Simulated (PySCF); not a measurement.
Another site gives an ion 62134.06 eV lower (`O=C[SeH]`) at the level PBE-D3(BJ)/def2-TZVP // TPSSh-D3(BJ)/def2-TZVP (PySCF).

```xyz
13

C     -0.6834    -1.1906     0.3607
C     -0.1206     0.0089    -0.4153
C      1.3778     0.1937    -0.1372
C     -0.8596     1.2562     0.0058
O     -1.5231     1.9568    -0.7190
H     -0.5881    -1.0356     1.4397
H     -0.1308    -2.0970     0.1027
H     -1.7383    -1.3533     0.1301
H     -0.2893    -0.1263    -1.4863
H      1.9222    -0.7183    -0.3929
H      1.5542     0.4034     0.9222
H      1.7925     1.0171    -0.7226
H     -0.7523     1.5062     1.0878
```

Charge 0, multiplicity 1.

Give the Mulliken and meta-Löwdin atomic charges from TPSSh-D3(BJ)/def2-TZVP (PySCF).


```csv
atom,Mulliken (e),meta-Löwdin (e)
C1,-0.38,-0.32
C2,0.07,-0.09
C3,-0.38,-0.32
C4,0.08,0.29
O5,-0.26,-0.39
H6,0.11,0.10
H7,0.12,0.11
H8,0.13,0.11
H9,0.07,0.11
H10,0.12,0.11
H11,0.11,0.10
H12,0.13,0.11
H13,0.05,0.06
```
